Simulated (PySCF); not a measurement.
F2Ge, triplet, geometry from GFN2-xTB (the spin is typed, not shown lowest); B3LYP/def2-SVP, IEF-PCM(tetrahydrofuran) run with PySCF.

Input for PySCF:
```python
from pyscf import gto, scf, dft, solvent

mol = gto.M(
    atom='''
Ge    0.036257   -0.024283    0.335109
F     0.806332    1.547923   -0.580926
F    -0.935245   -1.461585   -0.610573
''',
    basis='def2-svp',
    charge=0,
    spin=2,
    verbose=4,
)

mf = dft.UKS(mol)
mf.xc = 'b3lyp'
mf = mf.PCM()
mf.with_solvent.method = 'IEF-PCM'
mf.with_solvent.eps = 7.4257
mf.kernel()
```

Problem. Predict the main parts of the log of this PySCF run.

Solution. 
```
PySCF version 2.14.0

[INPUT] verbose = 4
[INPUT] num. atoms = 3
[INPUT] num. electrons = 50
[INPUT] charge = 0
[INPUT] spin (= nelec alpha-beta = 2S) = 2
[INPUT] symmetry False subgroup None
[INPUT] Mole.unit = angstrom
[INPUT] Symbol           X                Y                Z      unit          X                Y                Z       unit  Magmom
[INPUT]  1 Ge     0.036257000000  -0.024283000000   0.335109000000 AA    0.068515800098  -0.045888219483   0.633264231877 Bohr   0.0
[INPUT]  2 F      0.806332000000   1.547923000000  -0.580926000000 AA    1.523746645473   2.925150531915  -1.097791038639 Bohr   0.0
[INPUT]  3 F     -0.935245000000  -1.461585000000  -0.610573000000 AA   -1.767356909369  -2.761995357772  -1.153815749054 Bohr   0.0

nuclear repulsion = 166.592985546679
number of shells = 24
number of NR pGTOs = 122
number of NR cGTOs = 60
basis = def2-svp
ecp = {}

******** <class 'pyscf.solvent._attach_solvent.PCMUKS'> ********
method = PCMUKS
initial guess = minao
damping factor = 0
level_shift factor = 0
DIIS = <class 'pyscf.scf.diis.CDIIS'>
diis_start_cycle = 1
diis_space = 8
diis_damp = 0
SCF conv_tol = 1e-09
SCF conv_tol_grad = None
SCF max_cycles = 50
direct_scf = True
direct_scf_tol = 1e-13
number electrons alpha = 26  beta = 24
XC library pyscf.dft.libxc version 7.1.2
    S. Lehtola, C. Steigemann, M. J. T. Oliveira, and M. A. L. Marques,  SoftwareX 7, 1–5 (2018)
XC functionals = b3lyp
    P. J. Stephens, F. J. Devlin, C. F. Chabalowski, and M. J. Frisch,  J. Phys. Chem. 98, 11623 (1994)
radial grids:
    Treutler-Ahlrichs [JCP 102, 346 (1995); DOI:10.1063/1.469408] (M4) radial grids

becke partition: Becke, JCP 88, 2547 (1988); DOI:10.1063/1.454033
pruning grids: <function nwchem_prune>
grids dens level: 3
symmetrized grids: False
atomic radii adjust function: <function treutler_atomic_radii_adjust>
small_rho_cutoff = 0
******** <class 'pyscf.solvent.pcm.PCM'> (In testing) ********

WARN: PCM is an experimental feature. It is still in testing.
Features and APIs may be changed in the future.

lebedev_order = 29 (302 grids per sphere)
eps = 7.4257
frozen = False
Set gradient conv threshold to 3.16228e-05
tot grids = 49168
PCM E_diel = -0.000263574407751342
Solvent Energy = -0.000263574407751342
init E= -2275.45241620682

PCM E_diel = -0.0234396110127561
Solvent Energy = -0.0234396110127561
cycle= 1 E= -2276.02754234669  delta_E= -0.575  |g|= 0.713  |ddm|= 1.45

PCM E_diel = -0.0383621013438541
Solvent Energy = -0.0383621013438541
cycle= 2 E= -2274.83631021982  delta_E= 1.19  |g|= 1.88  |ddm|= 1.93

PCM E_diel = -0.0066084708448112
Solvent Energy = -0.0066084708448112
cycle= 3 E= -2276.22799335247  delta_E= -1.39  |g|= 0.0909  |ddm|= 1.37

PCM E_diel = -0.00484645834648093
Solvent Energy = -0.00484645834648093
cycle= 4 E= -2276.22905015891  delta_E= -0.00106  |g|= 0.0708  |ddm|= 0.0971

PCM E_diel = -0.00528774928022045
Solvent Energy = -0.00528774928022045
cycle= 5 E= -2276.23044783837  delta_E= -0.0014  |g|= 0.0125  |ddm|= 0.0327

PCM E_diel = -0.00553710991680933
Solvent Energy = -0.00553710991680933
cycle= 6 E= -2276.23055167813  delta_E= -0.000104  |g|= 0.00219  |ddm|= 0.0196

PCM E_diel = -0.00548392555681062
Solvent Energy = -0.00548392555681062
cycle= 7 E= -2276.23055700665  delta_E= -5.33e-06  |g|= 0.00183  |ddm|= 0.00607

PCM E_diel = -0.00547938066246103
Solvent Energy = -0.00547938066246103
cycle= 8 E= -2276.23055820976  delta_E= -1.2e-06  |g|= 0.000863  |ddm|= 0.00199

PCM E_diel = -0.00547773448761747
Solvent Energy = -0.00547773448761747
cycle= 9 E= -2276.2305586273  delta_E= -4.18e-07  |g|= 0.000129  |ddm|= 0.00127

PCM E_diel = -0.00547838768052435
Solvent Energy = -0.00547838768052435
cycle= 10 E= -2276.23055864056  delta_E= -1.33e-08  |g|= 2.35e-05  |ddm|= 0.000233

PCM E_diel = -0.0054788104741163
Solvent Energy = -0.0054788104741163
cycle= 11 E= -2276.23055864124  delta_E= -6.78e-10  |g|= 4.87e-06  |ddm|= 6.19e-05

PCM E_diel = -0.0054787655310066
Solvent Energy = -0.0054787655310066
Extra cycle  E= -2276.23055864123  delta_E= 5.46e-12  |g|= 5.67e-06  |ddm|= 7.92e-06
converged SCF energy = -2276.23055864123  <S^2> = 2.0081484  2S+1 = 3.0054274
```
